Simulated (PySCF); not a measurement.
Here is a job for PySCF.
```python
from pyscf import gto, scf, dft

mol = gto.Mole()
mol.atom = '''
    Si   -0.01404076    0.00831523   -0.23681379
    Cl   -1.35951511   -1.59640339    0.06376448
    Cl   -0.69409234    1.97400179    0.14967886
    Cl    2.06054932   -0.38170952   -0.09636064
    H     0.13411866   -0.07942789    2.26206786
'''
mol.basis = 'cc-pvdz'
mol.spin = 2
mol.verbose = 4
mol.build()

mf = dft.UKS(mol)
mf.xc = 'b3lyp'
mf.kernel()
```

Problem. Give the HOMO energy at the level B3LYP/cc-pVDZ in PySCF.

Solution. -5.80 eV

Problem. Give the dipole moment at the level B3LYP/cc-pVDZ.

Solution. 0.62 D

Problem. Estimate the nuclear repulsion energy that B3LYP/cc-pVDZ returns for this input.

Solution. 316.6596 Eh

The HOMO energy and dipole moment belong to the triplet set by `mol.spin = 2`, at a geometry with a stretched Si–H bond. Trichlorosilane's ground state is a closed-shell singlet. The nuclear repulsion depends on the geometry alone.
